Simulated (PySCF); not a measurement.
# From a computed spectrum to the compound

A species of 7 atoms with charge 0 has these harmonic modes (PBE0, small Gaussian bases with core potentials, PySCF 2.14.0):

```csv
cm⁻¹,km/mol,symmetry
9,10.4,a1
68,0.0,a2
69,0.0,b2
78,33.0,b1
79,33.3,a1
223,0.4,a1
254,183.1,b2
522,0.0,a2
522,0.1,b2
524,16.6,b1
524,16.7,a1
938,8.5,b2
942,0.0,a1
2105,3566.2,b2
2130,11.6,a1
```

Q: Which species is it, and in which structure?

A: Yb(NCS)2 (singlet in the valence; each metal's 4f electrons, 14 of them, lie in its core potential, out of spins and levels):
```xyz
7

Yb    0.0000    0.0000   -0.1084
N     2.2905    0.0000    0.0315
C     3.4864    0.0000    0.1197
S     5.0739    0.0000    0.2363
N    -2.2905    0.0000    0.0315
C    -3.4864    0.0000    0.1197
S    -5.0739    0.0000    0.2363
```
Ideal gas at 298.15 K and 1 bar: S = 422.1 J/(mol K), Cp = 113.3 J/(mol K), H − H(0 K) = 25.7 kJ/mol (rigid rotor, harmonic modes, spin degeneracy alone, that of the 4f electrons in the core included; the modes under 60 cm⁻¹ make these uncertain). An lcecp potential fixes the number of 4f electrons, so in runs with it no electron can move into or out of that shell.
 Other answers can fit too; this one was computed.

Time and hardware: the PySCF run behind this (7 atoms in its input) took 1.7 min of wall time on 2 threads of Arm Neoverse V1. The host was shared, so the time is rough.
